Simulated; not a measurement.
Pa2+, configuration [Rn] 5f2 6d1. Calculated with a radial shooting solver on a logarithmic mesh with Libxc functionals: scalar-relativistic Kohn-Sham, BLYP, spin-unpolarised, spherical densities, finite nucleus; Fermi nuclear charge, rms radius 5.6995 fm.

Unscreened Slater integrals over Kohn-Sham orbitals (cm^-1).

F0(6d,6d): 70012
F2(6d,6d): 37330
F4(6d,6d): 24897
F0(6d,5f): 84296
F2(6d,5f): 30766
F4(6d,5f): 17252
G1(6d,5f): 21991
G3(6d,5f): 15632
G5(6d,5f): 11546
F0(6d,6p): 81893
F2(6d,6p): 38286
G1(6d,6p): 40671
G3(6d,6p): 25556
F0(6d,6s): 85271
G2(6d,6s): 19424
F0(5f,5f): 130320
F2(5f,5f): 63223
F4(5f,5f): 40618
F6(5f,5f): 29567
F0(5f,6p): 114720
F2(5f,6p): 53922
G2(5f,6p): 40509
G4(5f,6p): 29066
F0(5f,6s): 129700
G3(5f,6s): 44136
F0(6p,6p): 106710
F2(6p,6p): 58376
F0(6p,6s): 116430
G1(6p,6s): 72740
F0(6s,6s): 130800

Derived for the open shells (J is the average intra-shell exchange parameter used in DFT+U). 5f: F4/F2 = 0.642, F6/F2 = 0.468, J = (286 F2 + 195 F4 + 250 F6)/6435 = 5189 cm^-1. 6d: Racah B = F2/49 - 5 F4/441 = 479.6 cm^-1, C = 35 F4/441 = 1976 cm^-1, C/B = 4.12, F4/F2 = 0.667, J = (F2 + F4)/14 = 4445 cm^-1.

The calculation behind this took 0.15 s of wall time on one thread (processor not recorded).
